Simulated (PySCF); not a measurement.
**Cu(btaH)F ([F][Cu]<-[n]1n[nH]c2ccccc21, C₆H₅CuFN₃)**

Geometry:
| atom | x (Å) | y (Å) | z (Å) |
| --- | --- | --- | --- |
| Cu1 | 0.339 | -1.141 | -3.127 |
| N2 | 0.324 | -1.212 | -1.312 |
| N3 | 0.633 | -2.255 | -0.617 |
| N4 | 0.561 | -1.952 | 0.679 |
| C5 | 0.188 | -0.657 | 0.853 |
| C6 | -0.030 | 0.153 | 1.962 |
| C7 | -0.409 | 1.452 | 1.708 |
| C8 | -0.569 | 1.940 | 0.404 |
| C9 | -0.354 | 1.146 | -0.701 |
| C10 | 0.031 | -0.171 | -0.464 |
| H11 | 0.771 | -2.654 | 1.369 |
| H12 | 0.093 | -0.222 | 2.966 |
| H13 | -0.588 | 2.120 | 2.537 |
| H14 | -0.867 | 2.968 | 0.268 |
| H15 | -0.473 | 1.509 | -1.709 |
| F16 | 0.350 | -1.026 | -4.817 |

Computed with GIAO PBE/def2-SVP (def2-TZVP on Cu) magnetisability, rotational g tensor and spin-rotation constants, non-relativistic, gas phase (PySCF). Geometry: GFN2-xTB.

Question: How diamagnetic is it, and how anisotropic?

Answer: Isotropic -1646 × 10⁻³⁰ J/T², or -99.1 × 10⁻⁶ cm³/mol; principal values -2705, -1188, -1046 × 10⁻³⁰ J/T², anisotropy 1593 × 10⁻³⁰ J/T² (root of half the summed squared differences of the principal values). The susceptibility is in cgs units.

Question: Split it along the inertial axes a, b, c into diamagnetic and paramagnetic parts about the centre of mass, with the quadrupole moment.

Answer: 
```
axis  χ (10⁻⁶ cm³/mol)  diamagnetic (10⁻⁶ cm³/mol)  paramagnetic (10⁻⁶ cm³/mol)  summed x² of all electrons (Å²)  quadrupole Θ (D Å)
   a             -71.4                      -669.9                        598.5                            509.4              -13.66
   b             -63.1                     -2224.3                       2161.2                            143.0              +16.77
   c            -162.9                     -2768.2                       2605.3                             14.9               -3.11
```
Anisotropies 2χaa − χbb − χcc = +83.1 and 2χbb − χaa − χcc = +108.1 × 10⁻⁶ cm³/mol. Θ is traceless in Buckingham's convention.

Question: And the rotational g tensor?

Answer: 
| axis | rotational constant (GHz) | g | nuclear part | electronic part |
| --- | --- | --- | --- | --- |
| a | 2.1274 | -0.0426 | 0.5555 | -0.5981 |
| b | 0.5211 | -0.0169 | 0.5122 | -0.5291 |
| c | 0.4186 | +0.0084 | 0.5208 | -0.5124 |

Asymmetric top; isotopes 12C, 63Cu, 19F, 1H, 14N; no vibrational averaging.

Timing: the PySCF run behind this (16 atoms in its input) needed 68 s (wall time) on one thread of Intel Xeon 6975P-C, with a peak memory of 1.2 GiB. The host was shared, so the time is rough.
